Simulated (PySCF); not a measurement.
Isomers of C6H6F3P, one GFN2-xTB conformer each. Single-point energies are computed at PBE0/pcSseg-1 (PySCF, gas phase, no added dispersion term), electronic only.

Problem. Rank them by PBE0/pcSseg-1 energy, lowest first (kJ/mol).
A. `[CH2:1]=[CH:2][P:3]([C:4]#[C:5][CH3:6])[C:7]([F:8])([F:9])[F:10]` with C1–C2–P3–C4 -25°
B. `[CH:1]#[C:2][CH2:3][P:4]([CH:5]=[CH2:6])[C:7]([F:8])([F:9])[F:10]` with C2–C3–P4–C5 -70°, C3–P4–C5–C6 -149°
C. `[F:1][C:2]([F:3])([F:4])[CH:5]1[CH:6]=[CH:7][PH:8][CH:9]=[CH:10]1` with C2–C5–C6–C7 -161°, C6–C7–P8–C9 35°, C7–P8–C9–C10 -35°, C2–C5–C10–C9 161°
D. `Cp1cccc1C(F)(F)F`
E. `[F:1][C:2]([F:3])=[C:4]([F:5])[P:6]1[CH:7]=[CH:8][CH2:9][CH2:10]1` with C2–C4–P6–C7 -59°, C4–P6–C7–C8 -86°, C7–C8–C9–C10 -16°, C8–C9–C10–P6 23°, C4–P6–C10–C9 77°
F. `[CH2:1]=[CH:2][C:3]1=[C:4]([C:5]([F:6])([F:7])[F:8])[P:9]1[CH3:10]` with C1–C2–C3–C4 -178°
G. `[F:1][C:2]([F:3])([F:4])[P:5]1[CH:6]=[CH:7][CH2:8][CH:9]=[CH:10]1` with C2–P5–C6–C7 127°, C6–C7–C8–C9 -31°, C7–C8–C9–C10 31°, C2–P5–C10–C9 -127°
H. `[CH2:1]=[CH:2]/[P:3]=[C:4](\[CH:5]=[CH2:6])[C:7]([F:8])([F:9])[F:10]` with C1–C2–P3–C4 -138°, P3–C4–C5–C6 -178°
I. `[CH3:1][C:2]1=[C:3]([CH3:4])[P:5]1[C:6]([F:7])=[C:8]([F:9])[F:10]` with C3–P5–C6–F7 -19°
J. `[CH2:1]=[CH:2][C:3]1=[C:4]([CH3:5])[P:6]1[C:7]([F:8])([F:9])[F:10]` with C1–C2–C3–C4 174°

Solution. D (0.0), C (40.9), G (59.9), H (148.0), E (151.6), F (159.0), J (159.2), A (200.3), I (233.7), B (236.4).

Neighbours about 10 kJ/mol apart or less (C=C/P=C(\C=C)C(F)(F)F and FC(F)=C(F)P1C=CCC1; FC(F)=C(F)P1C=CCC1 and C=CC1=C(C(F)(F)F)P1C; C=CC1=C(C(F)(F)F)P1C and C=CC1=C(C)P1C(F)(F)F; CC1=C(C)P1C(F)=C(F)F and C#CCP(C=C)C(F)(F)F) can change places with a better method, another conformer or zero-point energy. GFN2-xTB itself gives, in the same order: 0.0, 30.4, 39.3, 147.0, 77.6, 173.4, 157.9, 176.0, 187.2, 204.7. Both levels put the same isomer lowest; measured from each level's own lowest isomer, the values differ by up to 74.0 kJ/mol (FC(F)=C(F)P1C=CCC1: 77.6 against 151.6).

Problem. Which frontier levels, dipoles and rotational constants go with these structures?

Solution. 
```csv
SMILES,"HOMO (eV, PBE0/pcSseg-1)",LUMO (eV),dipole (D),"A, B, C (MHz)"
Cp1cccc1C(F)(F)F,-7.33,-1.93,3.26,"1863, 939.6, 753.4"
FC(F)(F)C1C=CPC=C1,-6.97,-0.37,1.88,"2597, 699.6, 620.5"
FC(F)(F)P1C=CCC=C1,-6.99,-0.48,3.18,"2278, 849.3, 761.2"
C=C/P=C(\C=C)C(F)(F)F,-7.03,-2.82,3.56,"1892, 778.2, 617.8"
FC(F)=C(F)P1C=CCC1,-6.74,-0.52,2.56,"1895, 854.3, 737.9"
C=CC1=C(C(F)(F)F)P1C,-6.96,-1.99,3.38,"1511, 813.4, 627.5"
C=CC1=C(C)P1C(F)(F)F,-6.90,-1.49,3.23,"1416, 988.0, 727.9"
C=CP(C#CC)C(F)(F)F,-7.17,-0.62,3.25,"1450, 868.9, 659.0"
CC1=C(C)P1C(F)=C(F)F,-6.87,-0.26,2.92,"1924, 637.7, 633.0"
C#CCP(C=C)C(F)(F)F,-7.37,-0.80,1.85,"1771, 832.9, 661.5"
```

Problem. As an exercise, what shares would exp(−E/RT) give at 2000 K from these electronic energies alone (no entropy, no degeneracies)?

Solution. RT = 16.629 kJ/mol: Cp1cccc1C(F)(F)F 89.8 %, FC(F)(F)C1C=CPC=C1 7.7 %, FC(F)(F)P1C=CCC=C1 2.4 %, C=C/P=C(\C=C)C(F)(F)F under 0.1 %, FC(F)=C(F)P1C=CCC1 under 0.1 %, C=CC1=C(C(F)(F)F)P1C under 0.1 %, C=CC1=C(C)P1C(F)(F)F under 0.1 %, C=CP(C#CC)C(F)(F)F under 0.1 %, CC1=C(C)P1C(F)=C(F)F under 0.1 %, C#CCP(C=C)C(F)(F)F under 0.1 %.

Timing: 10 timed runs behind this (PBE0/pcSseg-1 NMR shielding; inputs of 16 atoms) took 33 s to 2.3 min of wall time each (median 55 s), on one thread of various AMD EPYC, Arm Neoverse and Intel Xeon processors (where recorded). Some hosts were shared with other jobs, which can slow a run.
